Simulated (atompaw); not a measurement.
**Scattering properties, PAW (atompaw) potential for Ac (Z = 89)**

```json
{"Element": "actinium", "Generator": "atompaw 4.2.0.5", "Type": "PAW", "Functional": "PBE", "Relativity": "scalar-relativistic", "Frozen core": "[Xe] 4f14 5d10 6s2", "Valence charge": "9", "Reference configuration": "5f0 6p6 6d1 7s1.5 7p0 (charge +0.5)", "Partial waves": "7s (bound): rc 3.00 bohr; 7s channel at 4.8 Ry: rc 3.00 bohr; 6p (bound): rc 3.00 bohr; 7p (bound, empty): rc 2.65 bohr; 6d (bound): rc 3.00 bohr; 6d channel at 0.6 Ry: rc 3.00 bohr; 5f (bound, empty): rc 3.00 bohr; 5f channel at 3.8 Ry: rc 3.00 bohr", "Local potential": "vpsmatchnc scheme with l = 4 at 1 Ry, radius 2.40 bohr", "Core correction": "smooth core density matched at 2.80 bohr", "Augmentation charge": "sinc compensation charge, radius 2.55 bohr; PAW radius 3.00 bohr; waves and projectors: custom polynom2 7 10 vanderbiltortho"}
```

The phase is arctan(r·u′/u) with u = r·R(r), unwrapped; energies in Ry, scanned from -4 to 5 Ry. A pole is an energy at which the radial function vanishes at the test radius. The pseudo phase is shifted by a multiple of π to meet the all-electron one at the reference energy, and phase errors are pseudo minus all-electron; the curves can meet again beyond the range given. Levels narrower than the energy grid can be missing from the lists of poles.

Q: For each channel, where are the poles, and over which energies does the pseudopotential scatter like the atom?

A:

```tsv
channel	radius (bohr)	reference energy (Ry)	poles, all-electron	poles, pseudo	unbroken range about the reference energy with phases within 0.05 rad	phase error 1 Ry above the reference energy (rad)
s	3.01	-0.46	-3.08, 2.83	0.29, 2.78	-2.4 to -0.1	-2.896
p	3.01	-0.23	-1.32, 4.62	-1.32, 1.11	below 0.7	-0.063
d	3.01	-0.35	0.94	0.93, 1.99	below 1.8	-0.000
f	3.01	-0.19	0.05, 4.11	0.15, 4.14	-0.2 to 0.0	+0.186
```

Note: ghost states, extra bound levels that the all-electron valence spectrum of the same l lacks: s at -256.5 eV, p at -88.2 eV. A true bound ghost makes a file unfit for plane-wave use.

Phases in the s channel:

```csv
E (Ry),all-electron,pseudo
-4.00,1.331,-1.750
-3.76,1.294,-1.756
-3.52,1.195,-1.764
-3.28,-0.249,-1.772
-3.04,-1.603,-1.781
-2.80,-1.702,-1.792
-2.56,-1.745,-1.804
-2.32,-1.776,-1.819
-2.08,-1.803,-1.836
-1.84,-1.831,-1.858
-1.60,-1.863,-1.885
-1.36,-1.903,-1.919
-1.12,-1.954,-1.966
-0.88,-2.025,-2.032
-0.64,-2.132,-2.134
-0.40,-2.307,-2.307
-0.16,-2.621,-2.647
0.08,-3.154,-3.367
0.32,-3.734,-5.075
0.56,-4.102,-7.029
0.80,-4.306,-7.383
1.04,-4.426,-7.543
1.28,-4.505,-7.637
1.52,-4.560,-7.699
1.76,-4.602,-7.744
2.00,-4.634,-7.779
2.24,-4.661,-7.806
2.48,-4.684,-7.829
2.72,-4.704,-7.849
2.96,-4.722,-7.867
3.20,-4.739,-7.884
3.44,-4.755,-7.900
3.68,-4.771,-7.915
3.92,-4.787,-7.931
4.16,-4.805,-7.948
4.40,-4.824,-7.966
4.64,-4.845,-7.986
4.88,-4.869,-8.011
```

The atompaw run behind this took 9.9 s of wall time on one thread (processor not recorded).
